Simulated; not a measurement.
Reaction (formal exchange of groups at the Si–Si bond): `N[Si]([SiH3])(Cl)Cl` + `N=CO` → `N=C(O)[SiH3]` + `N[SiH](Cl)Cl`

Computed with an electronic-structure code on PBE0-D4/def2-TZVP structures; ΔE is electronic, products minus reactants. CBS: MP2 limit from def2 TZ/QZ plus the TZ coupled-cluster correction, frozen cores. This one scheme is used for every species. DFT in def2-TZVPP. Each species was taken in one conformer, which may not be the lowest.

CCSD(T)/CBS gives +10.4 kJ/mol.

Another level gave +4.8 kJ/mol. Which?
A. SCS-MP2/def2-TZVPP
B. CAM-B3LYP-D4/def2-TZVPP
C. revPBE-D4/def2-TZVPP
D. r2SCAN0/def2-TZVPP

A. SCS-MP2/def2-TZVPP 4.8, r2SCAN0 14.3, CAM-B3LYP-D4 10.1, revPBE-D4 21.8 kJ/mol.

What do rigid-rotor, harmonic-oscillator terms from PBE0-D4/def2-TZVP frequencies (298.15 K, 1 bar) make of the CCSD(T)/CBS value? (Estimate.)

The calculation gave: ΔZPE = -4.6 kJ/mol, ΔH = +4.0 kJ/mol, ΔS = -3 J/(mol·K), ΔG = +4.8 kJ/mol.

Largest T1 diagnostic among the species: 0.014.

Leaving LDA and LC-ωPBE aside and taking each functional with its dispersion term where it has one, the values, not all of them listed here, spread over 15.1 kJ/mol, from ωB97M-V to PBE-D4. The D4 term adds +5.2 kJ/mol with B3LYP and +3.2 kJ/mol with PBE0; it sums over pairs of atoms, weighted by their polarisabilities, and B3LYP, whose exchange is more repulsive, gets the larger term.

CCSD(T)/CBS has its own doubt, a few kJ/mol and more with outer-core shells, so smaller differences from it don't rank the levels.

B3LYP here is the variant with VWN-RPA as its local correlation; programs differ in this.

Wall-clock times of runs on species here (6 to 10 atoms): revPBE-D4/def2-TZVPP single point (4 runs), 0.75 to 2.4 s each; PBE0-D4/def2-TZVPP single point (4 runs), 0.85 to 4.5 s each; wB97M-V/def2-TZVPP single point (4 runs), 3.4 to 15 s each; PBE0-D4/def2-TZVP vibrational analysis (4 runs), 23 s to 3.1 min each. They ran on 2 to 4 threads of various AMD EPYC, Arm Neoverse and Intel Xeon processors. The hosts were shared, so the times are rough. The program was a development build.
